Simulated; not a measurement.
Input:

Input:
```yaml
crystal:
  periodic: [false, false, false]
  atoms:
    - {symbol: Si, position_ang: [-0.00000000, -0.00000000, -0.10099473]}
    - {symbol: H, position_ang: [0.00000000, 0.00000000, 1.41392619]}
basis:
  gaussian:
    orbitals: def2-TZVPD
hamiltonian:
  xc: {name: r2SCAN0}
total_charge: 1
output: {forces: true}
```

Predict the final energy.

-289.65290 Eh (r2SCAN0/def2-TZVPD). The basis has 52 functions.
